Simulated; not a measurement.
Kinetic energies: the exact non-interacting value of the Kohn-Sham orbitals and orbital-free approximations, as 100 (|E| - |E exact|)/|E exact|, negative where the magnitude is too small. Species: Ge4+ [Ar] 3d10; He [He]; Br2+ [Ar] 3d10 4s2 4p3. All-electron calculation, non-relativistic Kohn-Sham, exchange-only LDA, spin-polarised, spherical densities, point nucleus. Program: a radial shooting solver on a logarithmic mesh with Libxc functionals. Every spin shell is full or empty, so the densities are truly spherical. Functionals are evaluated on that one density, not self-consistently.

functional          Ge4+       He     Br2+
exact (hartree)  2067.30  2.72364  2566.33
Thomas-Fermi       -6.19   -11.48    -5.95
von Weizsacker    -51.67    0.00   -53.20
TF + vW           +42.13   +88.52   +40.84
TF + vW/9          -0.82    -0.37    -0.75
TF + vW/5          +3.47    +8.52    +3.41
LC94               -0.07    -0.67    +0.01
APBEK              +0.02    -0.72    +0.08
revAPBEK           +0.25    +0.16    +0.30
Perdew 92          -0.81    -0.34    -0.74
Thakkar            -0.54    -0.34    -0.50
Pearson            -1.23    -5.12    -1.11
LKT               +22.83   +58.56   +22.01
PG1               +18.08   +50.86   +17.39
Ernzerhof          -0.44    +2.82    -0.41

Cost: 3 timed runs behind this needed 0.05 to 0.19 s of wall time each, on one thread of Intel Xeon Platinum 8488C. The hosts were shared with other jobs.
